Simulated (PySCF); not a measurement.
Species: C₇H₈P₂.
Geometry (PBE0-D3(BJ)/def2-SVP, Å), atoms numbered from 1 in this order:
```
atom  x, y, z in Å
P1     3.8149   -0.5519    0.3372
P2     2.4832   -0.2014   -1.1492
C3     1.0775   -1.3224   -0.6067
C4    -0.0790   -0.4637   -0.1755
C5    -0.1697   -0.0083    1.1460
C6    -1.2195    0.8149    1.5437
C7    -2.1912    1.2068    0.6233
C8    -2.1049    0.7701   -0.6974
C9    -1.0556   -0.0569   -1.0924
H10    4.7763    0.3801   -0.1768
H11    1.4038   -1.9922    0.2036
H12    0.7978   -1.9420   -1.4733
H13    0.5972   -0.3034    1.8679
H14   -1.2791    1.1542    2.5807
H15   -3.0144    1.8535    0.9354
H16   -2.8609    1.0726   -1.4259
H17   -0.9940   -0.3983   -2.1294
```

All values: PBE0/pcSseg-1 and wB97X-D/def2-SVPD (PySCF, non-relativistic), on one gas-phase PBE0-D3(BJ)/def2-SVP geometry that isn't relaxed in the solvent. The solvent is an IEF-PCM continuum (cavity from Bondi-type radii × 1.2). Specific hydrogen bonds and non-electrostatic terms are outside this model.

Gas phase at PBE0/pcSseg-1: HOMO -6.97 eV, LUMO -2.70 eV, dipole 0.88 D.

Question: What does the continuum do to the energy, the frontier levels and the dipole at PBE0/pcSseg-1 in chloroform and acetone?

Answer: 
```
   solvent      ε  E(solvent) − E(gas) (kcal/mol)  polarisation term (kcal/mol)  distortion of the solute (kcal/mol)  HOMO (eV)  LUMO (eV)  dipole (D)
chloroform  4.711                           -2.93                         -3.17                                 0.24      -6.93      -2.66        0.92
   acetone  20.49                           -4.03                         -4.51                                 0.48      -6.94      -2.66        0.93
```

The first energy column is the sum of the next two and covers electrostatics alone. From chloroform to acetone the lowering changes by a factor 1.38, Onsager's factor (ε − 1)/(2ε + 1) by 1.30 and ε itself by 4.3.

Question: Give the dipole vector in the frame of the coordinates (D, pointing from negative to positive charge), gas and acetone.

Answer: Gas (-0.87, -0.12, -0.12), solvent (-0.85, -0.32, -0.20). Its length changes by +5 % and its direction by 13°.

Question: Which Hirshfeld charges (PBE0/pcSseg-1) respond most in acetone (means over atoms taken as equivalent)?

Answer: 
```
  atoms                   environment  gas (e)  solvent (e)  change
     P2  phosphorus bonded to C and P   +0.071       +0.059  -0.012
    H10                  P–H hydrogen   -0.018       -0.010  +0.008
     C7            aromatic CH carbon   -0.050       -0.057  -0.007
H11/H12            methylene hydrogen   +0.043       +0.050  +0.007
  C6/C8            aromatic CH carbon   -0.047       -0.054  -0.007
     P1  phosphorus bonded to P and H   -0.013       -0.019  -0.006
H13/H17             aromatic hydrogen   +0.046       +0.052  +0.006
H14/H16             aromatic hydrogen   +0.052       +0.057  +0.005
```

Gas phase at wB97X-D/def2-SVPD: HOMO -8.67 eV, LUMO -0.94 eV, dipole 0.92 D.

Question: What does the continuum do to the energy, the frontier levels and the dipole at wB97X-D/def2-SVPD in acetone?

Answer: 
```tsv
solvent	ε	E(solvent) − E(gas) (kcal/mol)	polarisation term (kcal/mol)	distortion of the solute (kcal/mol)	HOMO (eV)	LUMO (eV)	dipole (D)
acetone	20.49	-3.68	-4.24	0.56	-8.64	-0.93	1.08
```

Question: How does the static polarisability (wB97X-D/def2-SVPD, frozen core, with the continuum's full static response) change?

Answer: 
```
 medium  isotropic (au)  principal values (au)  ⟨r²⟩ of the electrons (bohr²)
    gas           135.1     93.9, 128.3, 183.0                         1989.4
acetone           198.9    140.2, 192.8, 263.8                         1988.1
```

The isotropic value in acetone is 1.47 times the gas-phase one; no cavity-field correction is applied. ⟨r²⟩ is taken about the centre of nuclear charge.

Note: wB97X-D ran without an empirical dispersion term, which enters the total energy and its gradient alone.

Wall time of the runs with 17 atoms in the input: PBE0/pcSseg-1 NMR shielding (3 runs), 35 to 41 s each; TDDFT wB97X-D/def2-SVPD (2 runs), 59 s to 8.5 min each. They ran on one thread of Arm Neoverse V1. This isn't a like-for-like benchmark. The hosts were shared, so the times are rough.
